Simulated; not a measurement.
Geometry optimisation, DFT PBE-D3(BJ), scalar-relativistic, plane waves, PAW.

Input:

```yaml
crystal:
  lattice:
    - [7.53, 0.0, 0.0]
    - [-3.765, 6.521171, 0.0]
    - [0.0, 0.0, 11.0]
  atoms:
    - { symbol: B, position: [0.0, 0.0, 0.0909091] }
    - { symbol: "N", position: [0.2222222, 0.1111111, 0.0909091] }
    - { symbol: B, position: [0.0, 0.3333333, 0.0909091] }
    - { symbol: "N", position: [0.2222222, 0.4444444, 0.0909091] }
    - { symbol: B, position: [0.0, 0.6666667, 0.0909091] }
    - { symbol: "N", position: [0.2222222, 0.7777778, 0.0909091] }
    - { symbol: B, position: [0.3333333, 0.0, 0.0909091] }
    - { symbol: "N", position: [0.5555556, 0.1111111, 0.0909091] }
    - { symbol: B, position: [0.3333333, 0.3333333, 0.0909091] }
    - { symbol: "N", position: [0.5555556, 0.4444444, 0.0909091] }
    - { symbol: B, position: [0.3333333, 0.6666667, 0.0909091] }
    - { symbol: "N", position: [0.5555556, 0.7777778, 0.0909091] }
    - { symbol: B, position: [0.6666667, 0.0, 0.0909091] }
    - { symbol: "N", position: [0.8888889, 0.1111111, 0.0909091] }
    - { symbol: B, position: [0.6666667, 0.3333333, 0.0909091] }
    - { symbol: "N", position: [0.8888889, 0.4444444, 0.0909091] }
    - { symbol: B, position: [0.6666667, 0.6666667, 0.0909091] }
    - { symbol: "N", position: [0.8888889, 0.7777778, 0.0909091] }
    - { symbol: O, position: [0.7874169, 0.9103457, 0.1718182] }
    - { symbol: H, position: [0.9275589, 1.0085585, 0.19] }
    - { symbol: H, position: [0.7127444, 0.979498, 0.19] }
basis:
  ecutwfc: 420.0
kpoints:
  mp_grid: { grid: [2, 2, 1] }
hamiltonian:
  xc: pbe
  dispersion: d3bj
scf:
  occupations: { method: fermi_dirac, width: 0.05 }
  lower_state_search: "off"
relax:
  f_tol: 0.03
  max_steps: 60
  adjacent_minimum: "off"
```

Launched with:

```bash
$ dft run input.yaml --threads 1 --pin off --max-ram 3072MiB --backend cpu --events-out ev --progress --plain --runs-dir out
```

Question: Where does it end, and by what steps?

Answer: It converged. The force dipped under the threshold on the way, but the program's further checks kept it going. Limits of this set-up: slab without dipole correction. After 30 steps the energy has fallen by 19.014 eV; O19 moved furthest, 2.30 Å. The start is strongly strained (largest force component 23 eV/Å), so its close contacts needn't be bonds. Parted: B1–O19, B1–H20, B13–O19, B13–H21.

```tsv
step	energy less start (eV)	largest force component (eV/Å)	accepted
0	0.0000	22.899	yes
2	-12.5112	9.230	yes
4	-16.5568	3.130	yes
6	-18.1875	1.219	yes
8	-18.8001	0.470	yes
10	-18.9682	0.111	yes
12	-18.9902	0.179	yes
14	-18.9899	0.710	no
16	-18.9990	0.562	no
18	-19.0035	0.115	yes
20	-19.0076	0.028	yes
22	-19.0057	0.403	no
24	-19.0097	0.154	yes
26	-19.0117	0.268	yes
28	-19.0133	0.014	yes
30	-19.0139	0.026	yes
```

```xyz
21
Lattice="7.5300 0.0000 0.0000 -3.7650 6.5212 0.0000 0.0000 0.0000 11.0000" Properties=species:S:1:pos:R:3
B 0.103 0.107 0.719
N 1.357 0.831 0.719
B -1.154 2.282 0.720
N 0.102 3.005 0.722
B -2.408 4.454 0.718
N -1.153 5.179 0.720
B 2.612 0.107 0.718
N 3.867 0.832 0.712
B 1.357 2.280 0.720
N 2.612 3.005 0.714
B 0.098 4.452 0.729
N 1.357 5.179 0.752
B 5.121 0.111 0.721
N 6.377 0.831 0.723
B 3.867 2.281 0.714
N 5.122 3.005 0.717
B 2.615 4.451 0.724
N 3.867 5.179 0.717
O 1.699 5.432 3.988
H 2.292 6.194 4.073
H 1.545 5.353 3.030
```

Whether the end is a true minimum wasn't checked by a vibrational analysis.

Time of the run: 4.4 min on 1 CPU thread of a shared host.
